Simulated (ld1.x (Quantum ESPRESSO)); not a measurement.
lead (Pb): RRKJ pseudisation with PW91, scalar-relativistic reference atom.

Input for ld1.x (Quantum ESPRESSO) 7.5:

```
&input
   title='Pb', zed=82., rel=1, dft='PW91', iswitch=3,
   config='[Xe] 4f14 5d10 6s2 6p2',
   nld=3, rlderiv=2.20, eminld=-4.0, emaxld=5.0, deld=0.02
 /
 &inputp
   pseudotype=2, tm=.false., lloc=2,
   nlcc=.false.,
   file_pseudopw='Pb.UPF', file_wfcaegen='ae.wfc', file_wfcncgen='nc.wfc', file_beta='beta', file_chi='chi'
 /
3
6S  1  0   2.00   0.00  0.85  0.85  0.0
6P  2  1   2.00   0.00  2.00  2.00  0.0
5D  3  2  10.00   0.00  1.65  1.65  0.0
 &test
   configts(1)='5d10 6s2 6p2'
 /
```

Command:

```bash
ld1.x < Pb.in > Pb.out
```

Resulting log (shortened: banner, matrices, multipoles, cross overlaps and the repeated all-electron block are left out):

```
[... start of the log left out ...]

     normalization and overlap integrals

     s(1S/1S) =  1.000000  <r> =   0.0160  <r2> =    0.0004  r(max) =   0.0099
     s(2S/2S) =  1.000000  <r> =   0.0676  <r2> =    0.0054  r(max) =   0.0575
     s(2P/2P) =  1.000000  <r> =   0.0614  <r2> =    0.0046  r(max) =   0.0476
     s(3S/3S) =  1.000000  <r> =   0.1745  <r2> =    0.0348  r(max) =   0.1601
     s(3P/3P) =  1.000000  <r> =   0.1765  <r2> =    0.0361  r(max) =   0.1622
     s(4S/4S) =  1.000000  <r> =   0.3842  <r2> =    0.1665  r(max) =   0.3609
     s(4P/4P) =  1.000000  <r> =   0.4100  <r2> =    0.1909  r(max) =   0.3842
     s(3D/3D) =  1.000000  <r> =   0.1599  <r2> =    0.0299  r(max) =   0.1311
     s(5S/5S) =  1.000000  <r> =   0.8532  <r2> =    0.8156  r(max) =   0.7932
     s(5P/5P) =  1.000000  <r> =   0.9768  <r2> =    1.0765  r(max) =   0.8766
     s(4D/4D) =  1.000000  <r> =   0.4310  <r2> =    0.2143  r(max) =   0.3890
     s(4F/4F) =  1.000000  <r> =   0.4538  <r2> =    0.2467  r(max) =   0.3476
     s(5D/5D) =  1.000000  <r> =   1.3054  <r2> =    1.9876  r(max) =   1.0707
     s(6S/6S) =  1.000000  <r> =   2.3084  <r2> =    6.0574  r(max) =   1.9509
     s(6P/6P) =  1.000000  <r> =   3.3697  <r2> =   13.3164  r(max) =   2.6334

     ------------------------ End of All-electron run ------------------------

     --------------------- Generating NC pseudopotential ---------------------

      Generating local pot.: lloc=2, matching radius rcloc =   1.6500
     Message from routine compute phi:
     negative determinant

      ld=  -5.445031 f2ae -4.359651 faenor  0.047455
           0        1282        1281   98.818096677748585

 %%%%%%%%%%%%%%%%%%%%%%%%%%%%%%%%%%%%%%%%%%%%%%%%%%%%%%%%%%%%%%%%%%%%%%%%%%%%%%
     Error in routine compute_chi (1):
     n is too large
 %%%%%%%%%%%%%%%%%%%%%%%%%%%%%%%%%%%%%%%%%%%%%%%%%%%%%%%%%%%%%%%%%%%%%%%%%%%%%%

     stopping ...
```

The run stopped because the Bessel-function wave could not be built (negative determinant in compute_phi), and the routine for χ then failed on it.

The run took about 0.13 s on one core of a shared server CPU.
